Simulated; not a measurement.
Cost against result

Saddle point of C₂H₈OSi, singlet (C₂H₈OSi (CO[SiH2]C) → CH₆Si ([CH3][SiH3]) + CH₂O ([CH2][O]); bonds formed: Si1–H4; bonds broken: Si1–O2, C3–H4), PBE0-D4/def2-TZVP structure:

Si1  (-0.297, 0.691, 0.356)
O2  (1.369, -0.686, 0.281)
C3  (0.517, -1.357, 0.949)
H4  (-0.766, -0.724, 0.950)
H5  (0.553, 1.400, 1.332)
H6  (-1.683, 1.247, 0.617)
C7  (-0.104, 0.770, -1.487)
H8  (0.571, -1.389, 2.053)
H9  (0.085, -2.286, 0.529)
H10  (-0.692, 1.610, -1.868)
H11  (-0.493, -0.146, -1.939)
H12  (0.941, 0.869, -1.774)
(Å)

Barriers are electronic and count from the start structure reached by relaxing down the imaginary mode.

Program: an electronic-structure code. Basis: as named in each row. Cores are frozen in the correlated methods. B3LYP uses VWN-RPA correlation. Extrapolation: Hartree–Fock as exp(−7.88 √X), correlation as X^−2.97.

Times are rough, for one single point on 4 threads of a shared host (Arm Neoverse V1).

The estimate by CCSD(T) at an estimated basis limit (MP2 extrapolated from triple and quadruple zeta, plus CCSD(T) − MP2 in triple zeta) is 79.48 kcal/mol.

| method | basis | time (s) | barrier (kcal/mol) | method less estimate |
| --- | --- | --- | --- | --- |
| HF | STO-3G | under 1 | 144.13 | 64.65 |
| PBE-D4 | STO-3G | under 1 | 103.89 | 24.41 |
| SPW92 | def2-SVP | under 1 | 69.37 | -10.11 |
| PBE-D4 | def2-SVP | under 1 | 68.92 | -10.55 |
| B3LYP-D4 | 6-31G | under 1 | 82.06 | 2.58 |
| PBE0-D4 | def2-SVP | under 1 | 74.94 | -4.53 |
| SPW92 | def2-TZVPP | 1 | 69.41 | -10.07 |
| PBE-D4 | def2-TZVPP | 2 | 69.36 | -10.11 |
| BLYP-D4 | def2-TZVPP | 2 | 72.75 | -6.72 |
| B3LYP-D4 | def2-TZVPP | 2 | 77.34 | -2.14 |
| BHLYP-D4 | def2-TZVPP | 2 | 83.35 | 3.88 |
| CAM-B3LYP-D4 | def2-TZVPP | 3 | 80.80 | 1.32 |
| PBE0-D4 | def2-TZVPP | 3 | 75.04 | -4.43 |
| wB97M-V | def2-SVP | 4 | 77.89 | -1.58 |
| CCSD(T) | def2-SVP | 4 | 80.35 | 0.87 |
| r2SCAN0-D4 | def2-TZVPP | 4 | 77.90 | -1.58 |
| r2SCAN-D4 | def2-TZVPP | 4 | 74.05 | -5.42 |
| B2PLYP | def2-TZVPP | 6 | 79.03 | -0.45 |
| PBE-QIDH | def2-TZVPP | 6 | 79.25 | -0.23 |
| RPA on PBE | def2-TZVPP | 6 | 77.85 | -1.63 |
| wB97X-V | def2-TZVPP | 8 | 79.09 | -0.38 |
| wB97M-V | def2-TZVPP | 8 | 77.78 | -1.69 |
| B97M-V | def2-TZVPP | 9 | 75.68 | -3.80 |
| MP2 | def2-QZVPP | 28 | 80.26 | 0.79 |
| CCSD(T) | def2-TZVPP | 120 | 79.43 | -0.05 |

All methods are single points on the PBE0-D4 structures.

No T1 diagnostic of these runs exceeds 0.016.

Labels in which every atom is bracketed show which atoms are joined, not bond orders.
